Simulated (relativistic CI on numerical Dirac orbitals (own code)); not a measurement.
# Sensitivity of the levels of Md⁺ to α and to the nuclear radius

Method of calculation: Dirac-Coulomb-Breit CI, KLI orbitals optimised for each configuration, valence Slater integrals scaled by 0.85, P86 correlation energy added to each configuration, derivatives by finite differences, QED left out (own radial code, finite nucleus).

CI space (outside the closed core [Rn]): 5f¹³7s, 5f¹⁴, 5f¹³7p, 5f¹³6d, 5f¹²7s², 5f¹³7d, 5f¹²7s6d, 5f¹³8s. Levels of other configurations are missing.

With x = (α/α₀)² − 1 an excitation energy changes as ω = ω₀ + qx; K = 2q/ω₀ is the relative enhancement. Terms are leading LS components, so labels can repeat. The field-shift factor is F = δν/δ⟨r²⟩ for the transition from the lowest level.

Lowest level 5f¹³7s ³F°4.

| Level | ω₀ (cm⁻¹) | q (cm⁻¹) | F (GHz/fm²) |
| --- | --- | --- | --- |
| 5f¹³7s ¹F°3 | 527.7 | 685.4 | -2.58 |
| 5f¹²7s² ³H6 | 13308.0 | -115700 | 321 |
| 5f¹³7s ³F°2 | 15934.5 | 12120 | 6.69 |
| 5f¹³7s ³F°3 | 16307.1 | 12550 | 4.79 |
| 5f¹²7s² ³F4 | 16893.3 | -116700 | 321 |
| 5f¹³6d ³P°2 | 20925.7 | 33970 | -163 |
| 5f¹²7s6d ⁵F5 | 21374.4 | -73340 | 117 |
| 5f¹⁴ ¹S0 | 21687.3 | 89150 | -235 |
| 5f¹²7s6d ⁵F4 | 24005.0 | -70080 | 109 |
| 5f¹³6d ³H°5 | 24353.4 | 34540 | -164 |
| 5f¹³6d ³H°6 | 24581.5 | 33630 | -158 |
| 5f¹²7s6d ⁵G6 | 25094.2 | -73010 | 120 |
| 5f¹²7s6d ⁵K8 | 25317.9 | -72640 | 119 |

For a near-neutral ion this model can misplace configurations by up to about 10,000 cm⁻¹ (more where the count of f electrons changes) and terms by 10 to 25 % of their spread. Rates follow the energies as ν³ (E1, M1) or ν⁵ (E2), so they and the lifetimes can be off by large factors. The fine structure of a lone outer electron comes out too small, for d and f at times inverted, and misplaced configurations move strength between like terms.

Task: Which transition from the lowest level has the largest |K|?

Result: 5f¹²7s² ³H6 at 13308.0 cm⁻¹, K = -17.4.
